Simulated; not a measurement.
Ionisation ladder of gadolinium, from Gd to Gd21+. Each ion is in the ground configuration listed by NIST, and IE = E(next ion) - E(this ion). Method: non-relativistic Kohn-Sham, LDA (Slater exchange, Perdew-Wang correlation), spin-unpolarised, spherical densities, point nucleus; relativity is left out, which matters for an element this heavy; computed with a radial shooting solver on a logarithmic mesh with Libxc functionals.

species          configuration  IE, Delta-SCF (eV)  -e(HOMO) (eV)  HOMO  IE, NIST (eV)       kind  error (eV)
Gd            [Xe] 4f7 5d1 6s2               6.355          3.461    5d          6.150       exp.      +0.206
Gd+           [Xe] 4f7 5d1 6s1              11.553          8.900    6s          12.08  semi-emp.      -0.523
Gd2+              [Xe] 4f7 5d1              20.603         15.859    5d          20.54  semi-emp.      +0.063
Gd3+                  [Xe] 4f7              48.340         38.176    4f           44.4  semi-emp.      +3.900
Gd4+                  [Xe] 4f6              73.319         58.883    4f              -                      -
Gd5+     [Kr] 4d10 4f6 5s2 5p5              87.979         75.113    4f             89     theory      -1.021
Gd6+     [Kr] 4d10 4f6 5s2 5p4              103.12         92.058    4f            106     theory        -2.9
Gd7+     [Kr] 4d10 4f6 5s2 5p3              118.70         109.67    4f            123     theory        -4.3
Gd8+     [Kr] 4d10 4f6 5s2 5p2              141.08         126.63    5p            144     theory        -2.9
Gd9+     [Kr] 4d10 4f5 5s2 5p2              153.95         145.62    5p            165     theory       -11.0
Gd10+    [Kr] 4d10 4f5 5s2 5p1              170.81         162.34    5p            183     theory       -12.2
Gd11+        [Kr] 4d10 4f5 5s2              209.29         194.49    4f            213     theory        -3.7
Gd12+        [Kr] 4d10 4f4 5s2              229.65         223.01    5s            246     theory       -16.3
Gd13+            [Kr] 4d10 4f5              282.18         237.94    4f            268     theory       +14.2
Gd14+        [Kr] 4d10 4f2 5s2              256.88         268.56    5s            288     theory       -31.1
Gd15+            [Kr] 4d10 4f3              319.01         302.06    4f            319     theory        0.0
Gd16+            [Kr] 4d10 4f2              353.79         336.18    4f            352     theory        +1.8
Gd17+            [Kr] 4d10 4f1              389.85         371.61    4f            384     theory        +5.4
Gd18+                [Kr] 4d10              571.14         552.35    4d            565     theory        +6.1
Gd19+                 [Kr] 4d9              609.16         590.04    4d            601     theory        +8.2
Gd20+                 [Kr] 4d8              647.83         628.38    4d            639     theory        +8.8
Gd21+                 [Kr] 4d7              687.14         667.38    4d            680     theory        +7.1

Reference values: NIST Atomic Spectra Database (exp. = measured, semi-emp. = semi-empirical, theory = theoretical value adopted there). Errors are taken from the NIST values before rounding. The ionisation energy per charge of the ion left behind rises most, in proportion, at Gd3+ ([Xe] 4f7), from 6.868 to 12.085 eV. Against the entries that are not theoretical the mean signed error is +2.0 % and the largest +8.8 %. Relativity is left out here, which matters for elements this heavy. Spin polarisation and multiplet splitting are left out, so open shells lie too high by an amount that depends on their filling. Where the value falls from one ion to the next, the NIST configurations are not the lowest of this model.

Beside tabulated values, note that spin-unpolarised runs miss the spin-polarisation part of the exchange energy of open shells. No tabulated value is given for the 4+ ions of Nd, Pm and Eu to Yb, where it belongs to another shell than the one emptied here.

Run times: 23 timed runs behind this needed 0.07 to 2.6 s of wall time each (median 0.09 s), on one thread (processor not recorded).
